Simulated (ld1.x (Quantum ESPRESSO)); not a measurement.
**indium: ultrasoft pseudisation with PBE, scalar-relativistic reference atom.**

Input for ld1.x (Quantum ESPRESSO) 7.5:

```
&input
   title='In', zed=49., rel=1, dft='PBE', iswitch=3,
   config='[Kr] 4d10 5s2 5p0.5',
   nld=3, rlderiv=3.20, eminld=-4.0, emaxld=5.0, deld=0.02
 /
 &inputp
   pseudotype=3, tm=.true., lloc=-1, rcloc=2.35,
   nlcc=.true.,
   which_augfun='PSQ', rmatch_augfun_nc=.true.,
   file_pseudopw='In.UPF', file_wfcaegen='ae.wfc', file_wfcncgen='nc.wfc', file_beta='beta', file_chi='chi', file_wfcusgen='us.wfc'
 /
6
5S  1  0   2.00   0.00  1.60  2.20  0.0
5S  1  0   0.00  -0.10  1.60  2.20  0.0
5P  2  1   0.50   0.00  2.45  2.95  0.0
5P  2  1   0.00   0.05  2.45  2.95  0.0
4D  3  2  10.00   0.00  1.80  2.05  0.0
4D  3  2   0.00  -0.15  1.80  2.05  0.0
 &test
   configts(1)='4d10 5s2 5p0.5'
 /
```

Command:

```bash
ld1.x < In.in > In.out
```

Output (shortened: banner, matrices, multipoles, cross overlaps and the repeated all-electron block are left out):

```
Program LD1 v.7.5
     --------------------------- All-electron run ----------------------------

     In
     scalar relativistic calculation

     atomic number is 49.00
     dft =PBE   lsd =0 sic =0 latt =0  beta=0.20 tr2=1.0E-14
     Exchange-correlation= PBE
                           (   1   4   3   4   0   0   0)
     mesh =1241 r(mesh) = 100.30140 a.u. xmin = -7.00 dx = 0.01250
     1 Ry =  13.60569312 eV, c = 137.03599908

     n l     nl                  e(Ry)          e(Ha)          e(eV)
     1 0     1S 1( 2.00)     -2040.1676     -1020.0838    -27757.8940
     2 0     2S 1( 2.00)      -305.6903      -152.8451     -4159.1282
     2 1     2P 1( 6.00)      -274.3941      -137.1971     -3733.3225
     3 0     3S 1( 2.00)       -58.2151       -29.1076      -792.0570
     3 1     3P 1( 6.00)       -47.9670       -23.9835      -652.6242
     4 0     4S 1( 2.00)        -9.0513        -4.5257      -123.1493
     4 1     4P 1( 6.00)        -5.9991        -2.9996       -81.6221
     3 2     3D 1(10.00)       -32.0602       -16.0301      -436.2006
     4 2     4D 1(10.00)        -1.6251        -0.8125       -22.1105
     5 0     5S 1( 2.00)        -0.8374        -0.4187       -11.3936
     5 1     5P 1( 0.50)        -0.3902        -0.1951        -5.3096

     final scf error:  6.7E-15 reached in  27 iterations

     Etot =  -11763.135469 Ry,   -5881.567734 Ha, -160045.611355 eV

     Ekin =   12260.974748 Ry,    6130.487374 Ha,  166819.059813 eV
     Encl =  -28430.443873 Ry,  -14215.221937 Ha, -386815.894692 eV
     Eh   =    4725.173354 Ry,    2362.586677 Ha,   64289.258606 eV
     Exc  =    -318.839698 Ry,    -159.419849 Ha,   -4338.035083 eV

     normalization and overlap integrals

     s(1S/1S) =  1.000000  <r> =   0.0297  <r2> =    0.0012  r(max) =   0.0192
     s(2S/2S) =  1.000000  <r> =   0.1285  <r2> =    0.0195  r(max) =   0.1090
     s(2P/2P) =  1.000000  <r> =   0.1122  <r2> =    0.0154  r(max) =   0.0870
     s(3S/3S) =  1.000000  <r> =   0.3486  <r2> =    0.1390  r(max) =   0.3153
     s(3P/3P) =  1.000000  <r> =   0.3471  <r2> =    0.1399  r(max) =   0.3075
     s(4S/4S) =  1.000000  <r> =   0.8480  <r2> =    0.8143  r(max) =   0.7658
     s(4P/4P) =  1.000000  <r> =   0.9219  <r2> =    0.9726  r(max) =   0.8152
     s(3D/3D) =  1.000000  <r> =   0.3243  <r2> =    0.1250  r(max) =   0.2581
     s(4D/4D) =  1.000000  <r> =   1.1811  <r2> =    1.6756  r(max) =   0.9354
     s(5S/5S) =  1.000000  <r> =   2.5468  <r2> =    7.4150  r(max) =   2.1344
     s(5P/5P) =  1.000000  <r> =   3.4228  <r2> =   13.6286  r(max) =   2.7406

     ------------------------ End of All-electron run ------------------------

     --------------------- Generating US pseudopotential ---------------------

      Generating local potential from pseudized AE potential:
      Matching radius rcloc =   2.3500

      Local pseudo, rcloc= 2.359 Estimated cut-off energy=     4.32 Ry

      Computing core charge for nlcc:

       r > 0.68 : true rho core
       r < 0.68 : rho core = a sin(br)/r    a=  22.93  b=   3.07

      Integrated core pseudo-charge :  11.20
      Wfc-us  5S rcutus= 2.188  Estimated cut-off energy=     9.36 Ry
      Wfc-us  5S rcutus= 2.188  Estimated cut-off energy=    10.54 Ry
      Wfc-us  5P rcutus= 2.954  Estimated cut-off energy=     8.69 Ry
      Wfc-us  5P rcutus= 2.954  Estimated cut-off energy=     9.64 Ry
      Wfc-us  4D rcutus= 2.030  Estimated cut-off energy=    29.22 Ry
      Wfc-us  4D rcutus= 2.030  Estimated cut-off energy=    50.91 Ry

     Q pseudized with Bessel functions
     Expected ecutrho=     132.3732 due to l1=  2   l2=  2

     ------------------- End of pseudopotential generation -------------------

     Computing logarithmic derivative in   3.20416
     Computing logarithmic derivative in   3.20416
     Computing the partial wave expansion
     R is outside the sphere for l=    0 j= 0.00
     R is outside the sphere for l=    0 j= 0.00
     R is outside the sphere for l=    1 j= 0.00
     R is outside the sphere for l=    1 j= 0.00
     R is outside the sphere for l=    2 j= 0.00
     R is outside the sphere for l=    2 j= 0.00

     ---------------------- Testing the pseudopotential ----------------------

     In
     scalar relativistic calculation

     atomic number is 49.00   valence charge is 13.00
     dft =PBE   lsd =0 sic =0 latt =0  beta=0.20 tr2=1.0E-14
     mesh =1241 r(mesh) = 100.30140 xmin = -7.00 dx = 0.01250

     n l     nl             e AE (Ry)        e PS (Ry)    De AE-PS (Ry)
     3 2     4D   1(10.00)       -1.62509       -1.62509        0.00000
     1 0     5S   1( 2.00)       -0.83741       -0.83742        0.00000
     2 1     5P   1( 0.50)       -0.39025       -0.39025        0.00000

     eps = 2.9E-15  iter =  3

     Etot =  -11763.135469 Ry,   -5881.567734 Ha, -160045.611355 eV
     Etotps =  -139.604535 Ry,     -69.802268 Ha,   -1899.416466 eV

     Ekin =      25.450499 Ry,      12.725250 Ha,     346.271682 eV
     Encl =    -228.607594 Ry,    -114.303797 Ha,   -3110.364770 eV
     Ehrt =     102.170706 Ry,      51.085353 Ha,    1390.103275 eV
     Ecxc =     -43.396562 Ry,     -21.698281 Ha,    -590.440309 eV
     (Ecc =     -21.592381 Ry,     -10.796191 Ha,    -293.779311 eV)
     Epseu=       4.778415 Ry,       2.389208 Ha,      65.013655 eV

     ---------------------- End of pseudopotential test ----------------------
```

Generation and configuration tests took about 1.9 s on one core of a shared server CPU.
